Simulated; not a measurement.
Values are calculated unless marked as measured or tabulated.
All-electron atom: the calcium ion Ca9+ in [Ne] 3s1.

Level of theory: non-relativistic Kohn-Sham, SOGGA, spin-polarised, spherical densities, point nucleus; open shells are filled with parallel spins first (a radial shooting solver on a logarithmic mesh with Libxc functionals).

Energy parts (hartree):
| part | energy |
|---|---|
| total | -647.39387 |
| kinetic | 646.99113 |
| electron-nucleus | -1449.96382 |
| Hartree | 185.23006 |
| exchange-correlation | -29.65124 |

Orbitals (lengths in bohr, moments of r in powers of bohr):
orbital,occ.,eigenvalue (hartree),<r^4>
1s up,1,-151.7088,0.0001658
1s down,1,-151.6889,0.0001658
2s up,1,-22.11578,0.04235
2s down,1,-22.08731,0.04202
2p up,3,-19.39105,0.03397
2p down,3,-19.36463,0.03362
3s up,1,-7.39061,1.760
3s down,0,-7.18613,1.733

The highest occupied level is 3s up at -201.11 eV. The electron density at the nucleus is 5310 e/bohr^3. Spin moment in Bohr magnetons: 1. For comparison, the ionisation energy in NIST's Atomic Spectra Database is 211.28 eV (semi-empirical). In exact Kohn-Sham theory the highest level is minus the ionisation energy, but local and semilocal functionals leave it too shallow, through self-interaction and a potential that decays too fast; potentials with the right tail come closer.

The calculation behind this took 0.08 s of wall time on one thread (processor not recorded).
